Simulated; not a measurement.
C2H9NOSi2, SMILES [SiH3]OC/C=N\[SiH3].

Geometry: r2SCAN-D4/def2-SVP. The structure was generated by enumeration; whether it is a known compound was not checked. The values are those of a single conformer.

Two levels are set side by side: PBE/def2-SVPD and PBE0/def2-SVPD. Energy differences of separate SCF runs at the same geometry; the states with an electron removed or added have multiplicity 2 and 2. Differences are taken from unrounded values.

| quantity | PBE0 | PBE | PBE minus PBE0 |
|---|---|---|---|
| vertical ionisation energy (eV) | 8.89 | 8.54 | -0.36 |
| vertical singlet–triplet gap (eV) | 3.35 | 3.28 | -0.07 |
